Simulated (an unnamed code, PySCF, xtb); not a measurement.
Reaction R1 + R2 → P1, each structure at its B3LYP-D3(BJ)/def2-TZVP stationary point, reached from a drawn start (curvature not checked).
P1, C6H10 (SMILES C=C.C=CC=C) (charge 0, multiplicity 1):
```json
[
 {"atom": "C", "x (Å)": "-1.3639", "y (Å)": "0.4561", "z (Å)": "-1.1078"},
 {"atom": "C", "x (Å)": "-0.6498", "y (Å)": "1.4968", "z (Å)": "-0.6815"},
 {"atom": "C", "x (Å)": "0.8103", "y (Å)": "1.5444", "z (Å)": "-0.5823"},
 {"atom": "C", "x (Å)": "1.6632", "y (Å)": "0.9106", "z (Å)": "-1.3860"},
 {"atom": "C", "x (Å)": "-0.8266", "y (Å)": "-1.6763", "z (Å)": "1.8693"},
 {"atom": "C", "x (Å)": "0.4233", "y (Å)": "-1.7544", "z (Å)": "1.4363"},
 {"atom": "H", "x (Å)": "-0.8965", "y (Å)": "-0.4786", "z (Å)": "-1.3909"},
 {"atom": "H", "x (Å)": "-2.4431", "y (Å)": "0.5023", "z (Å)": "-1.1676"},
 {"atom": "H", "x (Å)": "-1.1745", "y (Å)": "2.3885", "z (Å)": "-0.3506"},
 {"atom": "H", "x (Å)": "1.2096", "y (Å)": "2.1707", "z (Å)": "0.2104"},
 {"atom": "H", "x (Å)": "1.3196", "y (Å)": "0.3163", "z (Å)": "-2.2239"},
 {"atom": "H", "x (Å)": "2.7326", "y (Å)": "0.9795", "z (Å)": "-1.2374"},
 {"atom": "H", "x (Å)": "-1.2352", "y (Å)": "-2.3980", "z (Å)": "2.5669"},
 {"atom": "H", "x (Å)": "-1.4875", "y (Å)": "-0.8842", "z (Å)": "1.5400"},
 {"atom": "H", "x (Å)": "1.0892", "y (Å)": "-2.5447", "z (Å)": "1.7627"},
 {"atom": "H", "x (Å)": "0.8291", "y (Å)": "-1.0291", "z (Å)": "0.7423"}
]
```
R1: C4H6 (SMILES C=CC=C), s-trans butadiene, charge 0, multiplicity 1. In P1, a van der Waals complex with ethylene, the butadiene is gauche, so the reaction energy includes the cost of that twist as well as the binding.
R2, C2H4 (SMILES C=C) (charge 0, multiplicity 1):
```xyz
6

C     -0.661    -0.039    -0.005
C      0.661     0.039     0.005
H     -1.285     0.835     0.135
H     -1.175    -0.981    -0.153
H      1.285    -0.835    -0.135
H      1.175     0.981     0.153
```

```csv
level,reaction energy (kJ/mol),"minus MP2/CBS(aug-cc-pVTZ, aug-cc-pVQZ) + ΔCCSD(T)/aug-cc-pVDZ"
GFN1-xTB,1.1,-3.2
GFN2-xTB,2.7,-1.6
HF/aug-cc-pVTZ,18.4,14.1
HF/aug-cc-pVQZ,18.7,14.4
PBE-D4/def2-TZVPPD,5.5,1.2
BLYP-D3(BJ)/def2-TZVPPD,6.3,2.0
BLYP-D4/def2-TZVPPD,6.8,2.5
revPBE/def2-TZVPPD,19.4,15.1
revPBE-D3(BJ)/def2-TZVPPD,5.2,0.9
r2SCAN/def2-TZVPPD,10.9,6.6
B97M-V/def2-TZVPPD,8.1,3.7
B3LYP-D4/def2-TZVPPD,6.0,1.7
BHLYP/def2-TZVPPD,14.3,10.0
BHLYP-D3(BJ)/def2-TZVPPD,5.5,1.2
BHLYP-D4/def2-TZVPPD,5.7,1.4
wB97X-V/def2-TZVPPD,3.5,-0.8
MP2/aug-cc-pVDZ,-0.7,-5.0
SCS-MP2/aug-cc-pVTZ,4.1,-0.2
SCS-MP2/aug-cc-pVQZ,5.6,1.3
"MP2/CBS(aug-cc-pVTZ, aug-cc-pVQZ) + ΔCCSD(T)/aug-cc-pVDZ",4.3,0.0
```

 The comparison column counts from a level with limits of its own.

P less R. No zero-point or thermal terms. One arrangement of each flexible species, with no search for the lowest. No counterpoise correction.

Cores are frozen in the correlated methods. CBS: X⁻³ extrapolation of the correlation energy, Hartree–Fock from the larger set.

Codes used: the unnamed code with Gaussian orbitals; PySCF for the D3/D4 terms; xtb for the GFN methods. All values are computed, each at the level named.
